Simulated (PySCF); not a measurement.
Nuclear quadrupole coupling in `C=C(C)[Si@@H](Cl)[SiH2]CC`

C5H13ClSi2.
Atom-mapped SMILES: `[CH2:1]=[C:2]([CH3:3])[Si@@H:4]([Cl:5])[SiH2:6][CH2:7][CH3:8]` (hydrogens: H9, H10 on C1; H11, H12, H13 on C3; H14 on Si4; H15, H16 on Si6; H17, H18 on C7; H19, H20, H21 on C8)

Geometry (GFN2-xTB, Å), atoms numbered from 1 in this order:
```xyz
21
C5H13ClSi2 angstrom
C     -3.064   -0.660   -1.272
C     -2.431   -0.288   -0.168
C     -2.958    0.818    0.697
Si    -0.800   -1.057    0.407
Cl    -0.423   -2.700   -0.741
Si     0.931    0.486    0.283
C      2.603   -0.379   -0.010
C      3.781    0.586   -0.078
H     -3.984   -0.193   -1.595
H     -2.694   -1.453   -1.900
H     -2.211    1.603    0.802
H     -3.867    1.247    0.281
H     -3.176    0.438    1.694
H     -1.042   -1.607    1.750
H      1.020    1.258    1.533
H      0.731    1.480   -0.785
H      2.782   -1.103    0.788
H      2.558   -0.953   -0.937
H      3.647    1.299   -0.888
H      3.873    1.144    0.851
H      4.714    0.050   -0.248
```

Field gradients from the PBE0/pcSseg-1 density (PySCF, non-relativistic), principal values in atomic units, ordered |Vxx| ≤ |Vyy| ≤ |Vzz|:

```
atom      Vxx      Vyy     Vzz
 Cl5  -1.0085  -1.1324  2.1409
```

Find the asymmetry η = (Vxx − Vyy)/Vzz and the couplings χ = eQV/h (234.96 MHz × Q in barn × V in au), with Q(35Cl) = −0.0817 b.

```csv
atom,environment,nucleus,η,χzz (MHz),χxx (MHz),χyy (MHz)
Cl5,silicon-bound chlorine,35Cl,0.06,-41.10,19.36,21.74
```

The tensor is traceless: Vxx + Vyy + Vzz = 0.

What is Vzz at Cl5 in SI units (1 au = 9.71736 × 10²¹ V/m²)?

2.1409 au = 20.804 × 10²¹ V/m².

Were the hydrogens deuterons (Q(2H) = 0.00286 b), χzz would run from 105 kHz (H14) to 223 kHz (H10).

Isolated species at its GFN2-xTB geometry (one conformer only). GFN2-xTB bond lengths can be off by several hundredths of an ångström, more for odd bonds, and the gradients follow them. With a basis this small, the couplings can be 20 % off.

Timing: the PBE0/pcSseg-1 NMR shielding run behind this (21 atoms in its input) took 2.9 min of wall time on one thread of Intel Xeon at 2.5 GHz, with a peak memory of 1.1 GiB. The host was shared with other jobs, which can slow a run.
